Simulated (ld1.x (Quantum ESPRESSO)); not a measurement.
## Building the TM potential for Cm (Z = 96) (LDA (PZ), fully relativistic).

```json
{
 "Element": "curium (Cm)",
 "Generator": "ld1.x (Quantum ESPRESSO) 7.5",
 "Type": "norm-conserving Troullier–Martins (Kleinman–Bylander form)",
 "Functional": "LDA (PZ)",
 "Relativity": "fully relativistic",
 "Frozen core": "[Xe] 4f14 5d10",
 "Valence charge": "18",
 "Reference configuration": "5f7 6s2 6p6 6d1.5 7s1.5 7p0",
 "Partial waves": "6s (bound): rc 2.10 bohr; 6p (bound): rc 1.80 bohr; 5f (bound): rc 0.95 bohr; 6d (bound): rc 2.50 bohr",
 "Local potential": "the d channel",
 "Core correction": "a·sin(br)/r model core, default radius (core density twice the valence density)"
}
```

Open shells are filled in proportion to 2j + 1 (rel_dist='average').

Occupied shells without a wave of their own: 7s. They enter only through the test configuration that unscreens the potential, and ld1.x also counts them in the model core charge.

Poles of the logarithmic derivatives, all-electron (AE) and pseudo (PS). s: poles at -4.0, 3.5 (AE) and -4.0, 1.9 (PS) Ry. p1/2: poles at -2.4, 4.8 (AE) and -2.4, 4.6 (PS) Ry. p3/2: poles at -1.2 (AE) and -1.2, 4.5 (PS) Ry. d3/2: poles at 1.2 (AE) and 1.3 (PS) Ry. d5/2: poles at 1.4 (AE) and 1.3 (PS) Ry. f5/2: poles at -0.4, 4.9 (AE) and -0.4 (PS) Ry. f7/2: poles at -0.3, 5.0 (AE) and -0.3 (PS) Ry. Test radius 2.70 bohr.

* Ghost test: no extra level below or beside the all-electron valence levels (s, p1/2, p3/2, f5/2, f7/2, d3/2, d5/2 tested) (spherical-Bessel basis up to 400 Ry, 20 bohr box)
* Largest excitation error: -2425 meV (all-electron minus pseudo) for 5f7 6s2 6p6 6d1 7s0 7p0, out of 7 test configurations

The potential misses its own reference levels by up to 0.8 eV. ld1.x takes every shell without a wave as core, so the model core holds the 7s electrons as well and exchange and correlation see them twice. This cancels in the reference configuration, but the file is broken for other ones, and its errors say nothing about a proper core correction.

The calculation behind this needed 3.7 s of wall time on one thread (processor not recorded).
